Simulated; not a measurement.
The same path of CH$_{7}$NSi$_{2}$ (11 atoms, charge 0, multiplicity 1) was run 3 times with different band settings. Lost on the way: Si3–H8. Made: N2–H8.

The calculation used UKS B3LYP-D4/def2-SVP.

Relaxed end points:

```xyz
11
Properties=species:S:1:pos:R:3
C -0.624 1.436 -0.340
N -0.085 0.127 -0.038
Si 0.187 -0.925 1.335
Si 0.743 -1.196 -0.832
H -1.010 1.477 -1.372
H -1.461 1.684 0.334
H 0.134 2.235 -0.237
H -1.020 -1.513 1.992
H 1.135 -0.460 2.393
H -0.039 -1.990 -1.827
H 2.106 -0.932 -1.388
```

```xyz
11
Properties=species:S:1:pos:R:3
C -0.618 1.190 -0.076
N -0.531 -0.253 0.185
Si 0.464 -1.038 1.784
Si 0.844 -1.332 -0.500
H -1.027 1.393 -1.080
H -1.252 1.684 0.678
H 0.388 1.627 -0.014
H -1.451 -0.689 0.109
H 1.442 0.140 1.695
H 0.179 -2.355 -1.366
H 1.627 -0.424 -1.394
```

Common settings: movable images 5; climbing image yes; optimiser quadratic models (default); force threshold 0.03 eV/Å; iteration limit 60; end points relaxed.

| run | spring | start path |
| --- | --- | --- |
| 1 | 5.0 eV/Å² | through a guess of the saddle point |
| 2 | 5.0 eV/Å² | straight line |
| 3 | 0.5 eV/Å² | through a guess of the saddle point |

**Question.** What does each run give, and how far can it be trusted?

**Answer.** Run 1: converged after 13 iterations, highest image 2.286 eV above the first end. A vibrational analysis at the climbing image gives one clearly imaginary mode, 1244i cm⁻¹: a first-order saddle point.
Run 2: converged after 13 iterations, highest image 2.285 eV above the first end. Another band between the same ends (5 images) ends at a top of the same energy, where a vibrational analysis finds 1 clearly imaginary mode.
Run 3: converged after 13 iterations, highest image 2.286 eV above the first end. Another band between the same ends (5 images) ends at a top of the same energy, where a vibrational analysis finds 1 clearly imaginary mode.
The orbitals stay closed-shell, which can raise the energy where a bond breaks towards radicals; this wasn't checked here.

Wall time of the runs: B3LYP-D4/def2-SVP relaxation (2 runs, 11 atoms), 32 to 34 s each; B3LYP-D4/def2-SVP vibrational analysis, 2.5 min; B3LYP-D4/def2-SVP path search (3 runs, 11 atoms), 4 to 4.2 min each. They ran on 2 threads of Arm Neoverse V1. Launch command: `dft run input.yaml --threads 2 --pin off --max-ram 3072MiB --backend cpu --events-out ev --progress --plain --runs-dir out`. This isn't a like-for-like benchmark. The hosts were shared, and the program was a development build.
